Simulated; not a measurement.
Question: Charge is removed step by step from the 6p3/2 level of the protactinium ion Pa2+, starting from [Hg] 5f2 6p(1/2: 2, 3/2: 4) 6d1. Code: a radial shooting solver on a logarithmic mesh with Libxc functionals. Model: Dirac Kohn-Sham, PBE, spin-unpolarised, spherical densities, point nucleus; open shells fill j = l - 1/2 first. At the starting occupation the eigenvalue is -32.899 eV. Estimate the energy to remove one whole electron from this level, the eigenvalue at the end, and how far E(n) bends from a straight line.

Answer: Delta-SCF 38.102 eV; final eigenvalue -43.430 eV; the deviation from the straight line is -1.317 eV at 0.5 electron removed, the largest on the grid computed. Slater's transition state (half an electron removed) gives 38.071 eV. Integrating minus the eigenvalue over the occupation (Janak's theorem) gives 38.102 eV. The mean slope of the eigenvalue, de/dn, is 10.5 eV per electron.

Run times: 11 timed runs behind this took 0.17 to 0.19 s of wall time each (median 0.17 s), on one thread (processor not recorded).
